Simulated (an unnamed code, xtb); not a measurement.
# Ranking isomers of C4H8Be

9 gas-phase structures of C4H8Be, found in a search over its isomers (lower ones may exist). Each was relaxed with GFN2-xTB; where two conformers were screened, the lower at r2SCAN-D4/def2-SVP is listed:

A. `[BeH]/[C](C)=C/C`, a singlet
B. `[BeH][C]1(C)CC1`, a singlet
C. a singlet given by its coordinates
D. `[BeH]/[CH]=C\CC`, a singlet
E. `[BeH][C@H]1C[C@@H]1C`, a singlet
F. `[BeH]/[CH]=C/CC`, a singlet
G. a singlet given by its coordinates
H. `[BeH][CH]=C(C)C`, a singlet
I. `[BeH]/[C](C)=C\C`, a singlet

C (Å):

```json
{"atom": "C", "x (Å)": "0.6274", "y (Å)": "-0.9183", "z (Å)": "-1.4002"}
{"atom": "C", "x (Å)": "0.9524", "y (Å)": "-0.2378", "z (Å)": "-0.2194"}
{"atom": "C", "x (Å)": "0.0096", "y (Å)": "-0.2156", "z (Å)": "0.8123"}
{"atom": "C", "x (Å)": "2.0959", "y (Å)": "0.7247", "z (Å)": "-0.2071"}
{"atom": "Be", "x (Å)": "-0.7317", "y (Å)": "0.2170", "z (Å)": "-0.8435"}
{"atom": "H", "x (Å)": "-1.7514", "y (Å)": "0.8169", "z (Å)": "-1.3076"}
{"atom": "H", "x (Å)": "0.1134", "y (Å)": "-1.8656", "z (Å)": "-1.2885"}
{"atom": "H", "x (Å)": "1.3652", "y (Å)": "-0.9429", "z (Å)": "-2.1883"}
{"atom": "H", "x (Å)": "0.2647", "y (Å)": "0.3001", "z (Å)": "1.7258"}
{"atom": "H", "x (Å)": "-0.5403", "y (Å)": "-1.1314", "z (Å)": "0.9924"}
{"atom": "H", "x (Å)": "2.9874", "y (Å)": "0.2115", "z (Å)": "0.1602"}
{"atom": "H", "x (Å)": "1.8996", "y (Å)": "1.5695", "z (Å)": "0.4512"}
{"atom": "H", "x (Å)": "2.3133", "y (Å)": "1.0979", "z (Å)": "-1.2068"}
```

Close contacts (Å): C1–C2 1.40, C1–Be5 1.86, C2–C3 1.40, C2–C4 1.49, C2–Be5 1.85, C3–Be5 1.87, C1–H7 1.08, C1–H8 1.08, C3–H9 1.08, C3–H10 1.08, C4–H11 1.09, C4–H12 1.09, C4–H13 1.09, Be5–H6 1.27.

G (Å):

```yaml
atoms:
  - { symbol: C, position_ang: [0.2987, -1.0399, 1.3877] }
  - { symbol: C, position_ang: [0.3778, 0.1203, 2.2381] }
  - { symbol: C, position_ang: [1.2669, 1.1037, 1.9402] }
  - { symbol: C, position_ang: [2.3225, 0.8329, 0.9299] }
  - { symbol: Be, position_ang: [0.2423, 0.4513, 0.3862] }
  - { symbol: H, position_ang: [-0.4087, 1.2451, -0.3831] }
  - { symbol: H, position_ang: [-0.4744, -1.7396, 1.6796] }
  - { symbol: H, position_ang: [1.2385, -1.5708, 1.2781] }
  - { symbol: H, position_ang: [-0.3789, 0.2949, 2.9899] }
  - { symbol: H, position_ang: [1.3479, 1.9943, 2.5433] }
  - { symbol: H, position_ang: [2.8977, 1.7223, 0.6896] }
  - { symbol: H, position_ang: [1.8449, 0.4557, 0.0000] }
  - { symbol: H, position_ang: [3.0023, 0.0395, 1.2464] }
```

Close contacts (Å): C1–C2 1.44, C1–Be5 1.80, C2–C3 1.36, C2–Be5 1.89, C3–C4 1.49, C3–Be5 1.97, C4–Be5 2.18, C1–H7 1.08, C1–H8 1.08, C2–H9 1.08, C3–H10 1.08, C4–H11 1.09, C4–H12 1.11, C4–H13 1.09, Be5–H6 1.28, Be5–H12 1.65.

Estimate their order in r2SCAN-D4/def2-SVP energy at these geometries, lowest first.

Calculated order at r2SCAN-D4/def2-SVP: H (0.0), C (2.9), F (4.1), I (4.1), D (5.0), A (5.8), G (7.2), E (13.6), B (17.7) kcal/mol. Less than 1 kcal/mol parts F and I; I and D; D and A, so the order within those pairs means little.

Energies above the lowest of each column, in kcal/mol; the last columns are at B3LYP/6-31G* geometries and were run for some of them only (a dash: not run or not comparable):

```json
{"structure": "H", "GFN2-xTB": "6.5", "HF/STO-3G": "0.0", "r2SCAN-D4/def2-SVP": "0.0", "B3LYP/6-31G*": "0.0", "CCSD(T)/def2-SVP + ΔMP2/def2-TZVPP": "0.0"}
{"structure": "C", "GFN2-xTB": "0.0", "HF/STO-3G": "9.0", "r2SCAN-D4/def2-SVP": "2.9", "B3LYP/6-31G*": "4.2", "CCSD(T)/def2-SVP + ΔMP2/def2-TZVPP": "–"}
{"structure": "F", "GFN2-xTB": "12.3", "HF/STO-3G": "2.8", "r2SCAN-D4/def2-SVP": "4.1", "B3LYP/6-31G*": "3.5", "CCSD(T)/def2-SVP + ΔMP2/def2-TZVPP": "3.5"}
{"structure": "I", "GFN2-xTB": "7.9", "HF/STO-3G": "2.9", "r2SCAN-D4/def2-SVP": "4.1", "B3LYP/6-31G*": "2.8", "CCSD(T)/def2-SVP + ΔMP2/def2-TZVPP": "3.6"}
{"structure": "D", "GFN2-xTB": "11.0", "HF/STO-3G": "4.2", "r2SCAN-D4/def2-SVP": "5.0", "B3LYP/6-31G*": "4.1", "CCSD(T)/def2-SVP + ΔMP2/def2-TZVPP": "3.8"}
{"structure": "A", "GFN2-xTB": "10.3", "HF/STO-3G": "5.5", "r2SCAN-D4/def2-SVP": "5.8", "B3LYP/6-31G*": "–", "CCSD(T)/def2-SVP + ΔMP2/def2-TZVPP": "–"}
{"structure": "G", "GFN2-xTB": "0.3", "HF/STO-3G": "18.1", "r2SCAN-D4/def2-SVP": "7.2", "B3LYP/6-31G*": "–", "CCSD(T)/def2-SVP + ΔMP2/def2-TZVPP": "–"}
{"structure": "E", "GFN2-xTB": "7.3", "HF/STO-3G": "9.8", "r2SCAN-D4/def2-SVP": "13.6", "B3LYP/6-31G*": "–", "CCSD(T)/def2-SVP + ΔMP2/def2-TZVPP": "–"}
{"structure": "B", "GFN2-xTB": "7.2", "HF/STO-3G": "16.0", "r2SCAN-D4/def2-SVP": "17.7", "B3LYP/6-31G*": "–", "CCSD(T)/def2-SVP + ΔMP2/def2-TZVPP": "–"}
```

CCSD(T)/def2-SVP + ΔMP2/def2-TZVPP puts H lowest of those it was run on; GFN2-xTB picks C. Some further structures that were screened fall inside this span and aren't listed. Flexible structures stand in one conformer each, not always the lowest. Frequencies (B3LYP/6-31G*) were run for D, F, H, I alone. ΔMP2 is the change of the MP2 energy from the smaller to the larger basis.

Over these structures GFN2-xTB departs from r2SCAN-D4/def2-SVP by 6.2 kcal/mol on average once a common shift is removed. The r2SCAN-D4/def2-SVP energy: about 1.6 s on a shared host (unnamed code, xtb 6.7.1 (Pople sets with spherical d functions)).

Hardware used for the timed runs behind this: 2 threads of Arm Neoverse V2. The machines were shared, and the unnamed code was a development build.
